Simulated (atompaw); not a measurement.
# Scattering properties, PAW (atompaw) potential for iridium

- Element: Ir
- Generator: atompaw 4.2.0.5
- Type: PAW
- Functional: LDA (PW92)
- Relativity: scalar-relativistic
- Frozen core: [Kr] 4d10 4f14
- Valence charge: 17
- Reference configuration: 5s2 5p6 5d7 6s1.75 6p0 (charge +0.25)
- Partial waves: 5s (bound): rc 1.80 bohr; 6s (bound): rc 2.30 bohr; 5p (bound): rc 1.70 bohr; 6p (bound, empty): rc 1.85 bohr; 5d (bound): rc 2.30 bohr; 5d channel at -0.2 Ry: rc 2.30 bohr
- Local potential: troulliermartins scheme with l = 3 at -0.5 Ry, radius 2.25 bohr
- Core correction: smooth core density matched at 1.40 bohr
- Augmentation charge: sinc compensation charge, radius 1.75 bohr; PAW radius 2.30 bohr; waves and projectors: custom polynom vanderbiltortho

The phase is arctan(r·u′/u) with u = r·R(r), unwrapped; energies in Ry, scanned from -9 to 5 Ry. A pole is an energy at which the radial function vanishes at the test radius. The pseudo phase is shifted by a multiple of π to meet the all-electron one at the reference energy, and phase errors are pseudo minus all-electron; the curves can meet again beyond the range given. Levels narrower than the energy grid can be missing from the lists of poles.

Task: For each channel, where are the poles, and over which energies does the pseudopotential scatter like the atom?

Result:

```csv
channel,radius (bohr),reference energy (Ry),"poles, all-electron","poles, pseudo",unbroken range about the reference energy with phases within 0.05 rad,phase error 1 Ry above the reference energy (rad)
s,2.31,-0.61,"-7.33, 2.94","-7.33, 1.33",below 0.4,-0.048
p,2.31,-0.20,-4.05,-4.05,the whole range,-0.001
d,2.31,-0.68,0.05,0.05,below 3.3,+0.000
```

Phases in the p channel:

```json
{"E (Ry)": "-9.00", "all-electron": "1.414", "pseudo": "1.414"}
{"E (Ry)": "-8.52", "all-electron": "1.409", "pseudo": "1.409"}
{"E (Ry)": "-8.04", "all-electron": "1.402", "pseudo": "1.403"}
{"E (Ry)": "-7.56", "all-electron": "1.395", "pseudo": "1.395"}
{"E (Ry)": "-7.08", "all-electron": "1.387", "pseudo": "1.387"}
{"E (Ry)": "-6.60", "all-electron": "1.377", "pseudo": "1.377"}
{"E (Ry)": "-6.12", "all-electron": "1.363", "pseudo": "1.364"}
{"E (Ry)": "-5.64", "all-electron": "1.345", "pseudo": "1.345"}
{"E (Ry)": "-5.16", "all-electron": "1.314", "pseudo": "1.314"}
{"E (Ry)": "-4.68", "all-electron": "1.226", "pseudo": "1.226"}
{"E (Ry)": "-4.20", "all-electron": "-1.270", "pseudo": "-1.270"}
{"E (Ry)": "-3.72", "all-electron": "-1.707", "pseudo": "-1.707"}
{"E (Ry)": "-3.24", "all-electron": "-1.766", "pseudo": "-1.766"}
{"E (Ry)": "-2.76", "all-electron": "-1.804", "pseudo": "-1.804"}
{"E (Ry)": "-2.28", "all-electron": "-1.839", "pseudo": "-1.839"}
{"E (Ry)": "-1.80", "all-electron": "-1.879", "pseudo": "-1.879"}
{"E (Ry)": "-1.32", "all-electron": "-1.932", "pseudo": "-1.932"}
{"E (Ry)": "-0.84", "all-electron": "-2.006", "pseudo": "-2.006"}
{"E (Ry)": "-0.36", "all-electron": "-2.124", "pseudo": "-2.124"}
{"E (Ry)": "0.12", "all-electron": "-2.338", "pseudo": "-2.338"}
{"E (Ry)": "0.60", "all-electron": "-2.773", "pseudo": "-2.774"}
{"E (Ry)": "1.08", "all-electron": "-3.491", "pseudo": "-3.493"}
{"E (Ry)": "1.56", "all-electron": "-4.040", "pseudo": "-4.042"}
{"E (Ry)": "2.04", "all-electron": "-4.311", "pseudo": "-4.313"}
{"E (Ry)": "2.52", "all-electron": "-4.453", "pseudo": "-4.455"}
{"E (Ry)": "3.00", "all-electron": "-4.540", "pseudo": "-4.542"}
{"E (Ry)": "3.48", "all-electron": "-4.598", "pseudo": "-4.601"}
{"E (Ry)": "3.96", "all-electron": "-4.641", "pseudo": "-4.644"}
{"E (Ry)": "4.44", "all-electron": "-4.675", "pseudo": "-4.678"}
{"E (Ry)": "4.92", "all-electron": "-4.703", "pseudo": "-4.707"}
```

The atompaw run behind this needed 29 s of wall time on one thread (processor not recorded).
